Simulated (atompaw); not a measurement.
## LDA (PW92) PAW (atompaw) dataset for Co, scalar-relativistic all-electron reference.

- Element: Co (Z = 27)
- Generator: atompaw 4.2.0.5
- Type: PAW
- Functional: LDA (PW92)
- Relativity: scalar-relativistic
- Frozen core: [Ar]
- Valence charge: 9
- Reference configuration: 3d7 4s2 4p0
- Partial waves: 4s (bound): rc 2.75 bohr; 4s channel at 0.05 Ry: rc 1.64 bohr; 4p (bound, empty): rc 2.75 bohr; 4p channel at 1.6 Ry: rc 2.75 bohr; 3d (bound): rc 0.90 bohr; 3d channel at -0.25 Ry: rc 0.90 bohr
- Local potential: bessel scheme, radius 2.00 bohr
- Core correction: smooth core density matched at 2.25 bohr
- Augmentation charge: besselshape compensation charge, radius 2.00 bohr; PAW radius 2.75 bohr; waves and projectors: custom polynom2 7 10 vanderbiltortho

All-electron outer shells of the reference configuration (LDA (PW92), scalar-relativistic, ld1.x):

```csv
shell,level (eV),outermost node (bohr),outermost maximum (bohr)
3s,-101.87,0.31,0.67
3p,-65.52,0.28,0.68
3d,-8.46,–,0.66
4s,-5.67,0.96,2.29
4p,-1.39,1.05,3.21
```

What the tests gave:

```
Ghost test                                               : ghost state, extra bound levels that the all-electron valence spectrum of the same l lacks: s at -9.7 eV (other channels not judged); a true bound ghost makes a file unfit for plane-wave use (spherical-Bessel basis up to 400 Ry, 20 bohr box)
Lowest eigenvalue of the overlap operator                : 0.02 (s channel)
Overlap eigenvalues printed by atompaw (projector basis) : 0.046, 0.337, 0.78, 1.14, 331, 5.23e+03
Share of each valence orbital outside the PAW sphere     : 4s 48 %, 4p 78 %, 3d 2 %
```

Generation and tests took about 7.4 s on one core of a shared server CPU.
